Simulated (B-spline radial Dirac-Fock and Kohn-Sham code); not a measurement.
Energy-loss ionisation edge M3 (3p3/2) of U

System: neutral uranium in the configuration [Rn] 5f3 6d1 7s2. The computed values come from a B-spline atomic structure program: the first Born approximation with generalised oscillator strengths from a Dirac-Hartree-Slater potential (longitudinal and transverse terms; continuum final states only, so no white lines or fine structure). The edge is taken at 4303.0 eV (tabulated value).

The run's input, task.json:

```json
{"items": [{
  "Z": 92,
  "q": 0,
  "cfg": [[1, 0, 2], [2, 0, 2], [2, 1, 6], [3, 0, 2], [3, 1, 6], [3, 2, 10], [4, 0, 2], [4, 1, 6], [4, 2, 10], [4, 3, 14], [5, 0, 2], [5, 1, 6], [5, 2, 10], [5, 3, 3], [6, 0, 2], [6, 1, 6], [6, 2, 1], [7, 0, 2]],
  "A": 238,
  "rrms": 5.8571,
  "do": "eels",
  "beams": [[60, 5], [60, 10], [60, 100], [80, 10], [80, 20], [80, 100], [100, 5], [100, 10], [100, 100], [120, 20], [200, 20], [200, 100], [300, 5], [300, 20]],
  "edges": {"M3": 4303.0}
}]}
```

Launch: `python xray2_run.py task.json out`

Partial cross sections σ(β, Δ) in barn, integrated over a window Δ above the edge and up to the collection semi-angle β, for parallel illumination:

```tsv
E₀ (kV)	β (mrad)	Δ = 25 eV	Δ = 50 eV	Δ = 100 eV	Δ = 200 eV	Δ = 300 eV
60	5	0.0793	0.157	0.308	0.586	0.836
60	10	0.310	0.616	1.21	2.29	3.27
60	100	10.0	20.4	40.4	78.1	113
80	10	?	?	?	?	?
80	20	1.48	2.93	5.74	11.0	15.7
80	100	9.88	20.1	40.1	77.6	112
100	5	0.140	0.276	0.539	1.03	1.46
100	10	0.530	1.05	2.05	3.90	5.58
100	100	9.62	19.6	39.1	75.9	110
120	20	2.02	4.00	7.85	15.0	21.5
200	20	2.76	5.48	10.8	20.7	29.8
200	100	8.46	17.4	34.8	67.9	98.8
300	5	0.518	1.02	1.99	3.79	5.43
300	20	3.36	6.68	13.1	25.3	36.5
```

Q: Give the row for 80 kV and 10 mrad.

A: 0.421 b for 25 eV, 0.834 b for 50 eV, 1.63 b for 100 eV, 3.10 b for 200 eV, 4.43 b for 300 eV.
